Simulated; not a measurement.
The chlorine ion Cl16+, 1 electrons, occupied as 1s0.75 2p0.25 (fractional occupations, a model configuration). Calculated with a radial shooting solver on a logarithmic mesh with Libxc functionals: Dirac Kohn-Sham, XLYP, spin-unpolarised, spherical densities, point nucleus; open shells fill j = l - 1/2 first.

Normalised radial functions P(r) = r R(r) (large component), r in bohr:

```
   r/bohr * 2p1/2, o 2p3/2 (the largest magnitude, 1.8, reaches the edge; | marks zero, & curves that meet)
 0.007543 &
 0.008303 o*
 0.009067 |&
 0.009981 |&
  0.01099 |&
    0.012 |&
  0.01321 |&
  0.01454 |&
  0.01587 | &
  0.01747 | &
  0.01923 | &
    0.021 |  &
  0.02312 |  &
  0.02545 |   &
  0.02779 |   o*
  0.03059 |    &
  0.03367 |     &
  0.03677 |      &
  0.04047 |       o*
  0.04455 |         &
  0.04865 |          o*
  0.05355 |            &
  0.05895 |              &
  0.06489 |                o*
  0.07085 |                   &
  0.07799 |                      &
  0.08585 |                         &
  0.09375 |                            &
   0.1032 |                               &
   0.1136 |                                  o*
    0.124 |                                      &
   0.1365 |                                         o*
   0.1503 |                                             &
   0.1641 |                                               o*
   0.1807 |                                                  &
   0.1989 |                                                    &
   0.2172 |                                                     o*
    0.239 |                                                      &
   0.2631 |                                                     &
   0.2873 |                                                    &
   0.3163 |                                                 *o
   0.3482 |                                              &
   0.3802 |                                          &
   0.4185 |                                     &
   0.4606 |                               &
   0.5071 |                          &
   0.5537 |                     &
   0.6095 |                &
   0.6709 |           &
   0.7326 |        &
   0.8064 |     &
   0.8877 |   &
   0.9694 | &
    1.067 |&
```

2p1/2: eigenvalue -920.75 eV, 0 radial nodes, <r> = 0.300 bohr, 90 % of the charge inside 0.481 bohr. 2p3/2 (empty): eigenvalue -917.19 eV, 0 radial nodes, <r> = 0.301 bohr, 90 % of the charge inside 0.483 bohr.

The calculation behind this took 0.03 s of wall time on one thread (processor not recorded).
